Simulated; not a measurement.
H$_{4}$F$_{4}$Ga$_{2}$N$_{2}$, singlet, at a GFN2-xTB geometry (such geometries of metal compounds can be far from the true shape); the program with LC-WPBE/6-31G**.

The input:
Input:
```yaml
crystal:
  periodic: [false, false, false]
  atoms:
    - {symbol: Ga, position_ang: [1.37827249, -0.04472846, -0.00935984]}
    - {symbol: Ga, position_ang: [-1.37827249, 0.04472846, 0.00935984]}
    - {symbol: N, position_ang: [0.04647022, 1.43608524, -0.01979236]}
    - {symbol: H, position_ang: [0.06017003, 2.03189541, -0.84967820]}
    - {symbol: H, position_ang: [0.07205032, 2.05415564, 0.79336359]}
    - {symbol: F, position_ang: [2.25330853, -0.05244563, 1.48518667]}
    - {symbol: F, position_ang: [2.23161052, -0.09310143, -1.51564374]}
    - {symbol: N, position_ang: [-0.04647022, -1.43608524, 0.01979236]}
    - {symbol: H, position_ang: [-0.07205032, -2.05415564, -0.79336359]}
    - {symbol: H, position_ang: [-0.06017003, -2.03189541, 0.84967820]}
    - {symbol: F, position_ang: [-2.23161052, 0.09310143, 1.51564374]}
    - {symbol: F, position_ang: [-2.25330853, 0.05244563, -1.48518667]}
basis:
  gaussian:
    orbitals: 6-31G__.json
hamiltonian:
  xc: lc_wpbe
```
The basis file holds 6-31G** in the JSON format of the Basis Set Exchange.

Predict the main parts of the log of this run.


```
Functional definition: LC-wPBE
1872 factors; their error is unknown
557 factors; integrals over basis functions are off by at most 6.5e-6 eV
mean field evaluation 1: about -118630.3265 eV, gradient 8.1e1 eV
mean field evaluation 2: about -118630.1513 eV, gradient 9.1e1 eV
mean field evaluation 4: about -118640.8443 eV, gradient 2.5e0 eV
mean field evaluation 8: about -118640.8547 eV, gradient 8.4e-2 eV
mean field evaluation 16: about -118640.7930 eV, gradient 3.1e-5 eV
mean field -118640.79302445 eV, -4359.9687260307 hartree, gradient 1.6e-5 eV, S^2 0.000000; 0 other end points of the search recorded, 0 dependent functions left out
reference -118640.79302446 eV, -4359.9687260312 hartree; 58, 58 occupied and 122, 122 virtual orbitals, 1872 factors
Total energy: -118640.79302446 eV, -4359.9687260312 hartree
```
